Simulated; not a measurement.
Reaction (substitution at a C–N bond): `C=C(N)N` + H₂Te → `C=C(N)[TeH]` + NH₃

Isolated molecules relaxed with PBE0-D4/def2-TZVP; ΔE leaves out vibrations. CBS: MP2 limit from def2 TZ/QZ plus the TZ coupled-cluster correction, frozen cores. This one scheme is used for every species. DFT in def2-TZVPP. B3LYP here is the variant with VWN-RPA as its local correlation; programs differ in this. def2 core potentials past Kr. For Te outer-core shells are correlated without core-valence functions, which leaves a few kJ/mol of doubt a bond. One conformer a species, not always the lowest.

`C=C(N)N`:

Cartesian coordinates in Å:
```
C 1.177 -0.255 0.595
C 0.003 -0.001 0.002
N -0.344 -0.439 -1.272
N -1.026 0.736 0.579
H 1.994 -0.701 0.045
H 1.335 -0.020 1.639
H -0.769 0.283 -1.838
H 0.410 -0.898 -1.758
H -1.933 0.303 0.471
H -0.847 0.993 1.537
```

H₂Te:

Cartesian coordinates in Å:
```
Te 0.756 -0.134 0.121
H -0.158 1.217 -0.165
H -0.599 -1.083 0.044
```

`C=C(N)[TeH]`:

Z-matrix (Å, degrees):
```
C
C 1 1.334
H 1 1.087 2 120.6
H 1 1.080 2 121.6 3 178.3
N 2 1.379 1 125.9 3 -7.1
Te 2 2.112 1 119.3 3 173.1
H 5 1.007 2 115.8 1 145.0
H 5 1.011 2 114.9 1 9.9
H 6 1.661 2 93.6 1 130.9
```

NH₃:

```xyz
4

N    -0.071   -0.269    0.044
H    -0.164   -0.010   -0.931
H    -0.654    0.364    0.577
H     0.889   -0.085    0.310
```

(1) Is it downhill or uphill in electronic energy at CCSD(T)/CBS, and by how much? (Estimate.)

(2) What do these levels give: r2SCAN-D4, B3LYP-D4, ωB97X-V, r2SCAN, CCSD(T)/def2-TZVPP, MP2/def2-QZVPP? (Estimate.)

Largest T1 diagnostic among the species: 0.012.

Results:

(1) The program gave: Downhill: ΔE = -0.05 eV.

(2) The calculation gave: r2SCAN-D4 0.09, B3LYP-D4 0.05, ωB97X-V 0.12, r2SCAN 0.10, CCSD(T)/def2-TZVPP 0.01, MP2/def2-QZVPP -0.12 eV.

From PBE to PBE0 (25 % exact exchange), in def2-TZVPP and without D4, ΔE moves by +0.06 eV. In def2-TZVPP, CCSD(T) changes the Hartree–Fock value by −0.28 eV (the triples alone add −0.05 eV) and MP2 changes it by −0.37 eV. The D4 term adds −0.07 eV with B3LYP and −0.04 eV with PBE0; it sums over pairs of atoms, weighted by their polarisabilities, and B3LYP, whose exchange is more repulsive, gets the larger term.

Wall times of runs on species here (3 to 10 atoms): PBE0-D4/def2-TZVPP single point (4 runs), 0.25 to 1.9 s each on 2 to 4 threads; r2SCAN-D4/def2-TZVPP single point (4 runs), 0.6 to 3 s each on 2 to 4 threads; wB97X-V/def2-TZVPP single point (4 runs), 0.75 to 5 s each on 2 to 4 threads; PBE0-D4/def2-TZVP vibrational analysis (3 runs), 1.5 to 92 s each on 2 threads; PBE0-D4/def2-TZVP relaxation (4 runs), 1.4 to 16 s each on 2 to 4 threads; CCSD(T)/def2-TZVPP single point (4 runs), 0.75 to 79 s each on 2 to 4 threads. They ran on various AMD EPYC, Arm Neoverse and Intel Xeon processors (where recorded). Some hosts were shared with other jobs. The program was a development build.
